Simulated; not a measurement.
Consider the redistribution: `BB(C)C` + `[OH][GeH]1[CH2][O]1` → `[BH2][GeH]1[CH2][O]1` + `CB(C)O`.

Program: an electronic-structure code. Geometries: PBE0-D4/def2-TZVP. ΔE: electronic, gas phase. CBS: MP2 limit from def2 TZ/QZ plus the TZ coupled-cluster correction, frozen cores. Functionals use def2-TZVPP. For Ge outer-core shells are correlated without core-valence functions, which leaves a few kJ/mol of doubt a bond. Scalar relativity is left out up to krypton. One conformer a species, not always the lowest.

```json
{"level": "PBE-D4", "ΔE (kcal/mol)": "-36.7", "difference from CCSD(T)/CBS": "-1.4"}
{"level": "revPBE-D4", "ΔE (kcal/mol)": "-35.7", "difference from CCSD(T)/CBS": "-0.4"}
{"level": "r2SCAN0-D4", "ΔE (kcal/mol)": "-35.3", "difference from CCSD(T)/CBS": "0.0"}
{"level": "BHLYP-D4", "ΔE (kcal/mol)": "-33.8", "difference from CCSD(T)/CBS": "1.5"}
{"level": "PBE-QIDH", "ΔE (kcal/mol)": "-34.6", "difference from CCSD(T)/CBS": "0.7"}
{"level": "PBE0", "ΔE (kcal/mol)": "-35.4", "difference from CCSD(T)/CBS": "-0.1"}
{"level": "r2SCANh", "ΔE (kcal/mol)": "-35.7", "difference from CCSD(T)/CBS": "-0.4"}
{"level": "RPA@PBE/def2-TZVPP", "ΔE (kcal/mol)": "-35.9", "difference from CCSD(T)/CBS": "-0.6"}
{"level": "HF/def2-SVP", "ΔE (kcal/mol)": "-35.5", "difference from CCSD(T)/CBS": "-0.2"}
{"level": "MP2/def2-SVP", "ΔE (kcal/mol)": "-39.3", "difference from CCSD(T)/CBS": "-4.0"}
{"level": "CCSD/def2-SVP", "ΔE (kcal/mol)": "-38.6", "difference from CCSD(T)/CBS": "-3.3"}
{"level": "HF/def2-TZVPP", "ΔE (kcal/mol)": "-30.2", "difference from CCSD(T)/CBS": "5.1"}
{"level": "SCS-MP2/def2-TZVPP", "ΔE (kcal/mol)": "-33.7", "difference from CCSD(T)/CBS": "1.6"}
{"level": "CCSD/def2-TZVPP", "ΔE (kcal/mol)": "-34.0", "difference from CCSD(T)/CBS": "1.3"}
{"level": "HF/def2-QZVPP", "ΔE (kcal/mol)": "-29.8", "difference from CCSD(T)/CBS": "5.5"}
{"level": "MP2/def2-QZVPP", "ΔE (kcal/mol)": "-35.1", "difference from CCSD(T)/CBS": "0.2"}
{"level": "CCSD(T)/CBS", "ΔE (kcal/mol)": "-35.3", "difference from CCSD(T)/CBS": "0"}
```

Largest T1 diagnostic among the species: 0.018.

From BLYP to BHLYP (50 % exact exchange), in def2-TZVPP and without D4, ΔE moves by +2.5 kcal/mol. In def2-TZVPP, CCSD(T) changes the Hartree–Fock value by −5.0 kcal/mol (the triples alone add −1.2 kcal/mol) and MP2 changes it by −4.9 kcal/mol. At CCSD(T), def2-SVP lies −4.5 kcal/mol from the extrapolated value and def2-TZVPP +0.1 kcal/mol.

CCSD(T)/CBS has its own doubt, a few kJ/mol and more with outer-core shells, so smaller differences from it don't rank the levels.

Wall-clock times of runs on species here (8 to 12 atoms): revPBE-D4/def2-TZVPP single point (4 runs), 2 to 4.1 s each; BHLYP-D4/def2-TZVPP single point (4 runs), 2.6 to 5 s each; r2SCAN0-D4/def2-TZVPP single point (4 runs), 4.1 to 7.5 s each; CCSD(T)/def2-SVP single point (4 runs), 3.4 to 9.5 s each; PBE0-D4/def2-TZVP relaxation (4 runs), 22 to 68 s each; PBE0-D4/def2-TZVP vibrational analysis (4 runs), 2.4 to 3.3 min each. They ran on 2 threads of Arm Neoverse V1 or Arm Neoverse V2 (where recorded). Some hosts were shared, so the times are rough. The program was a development build.
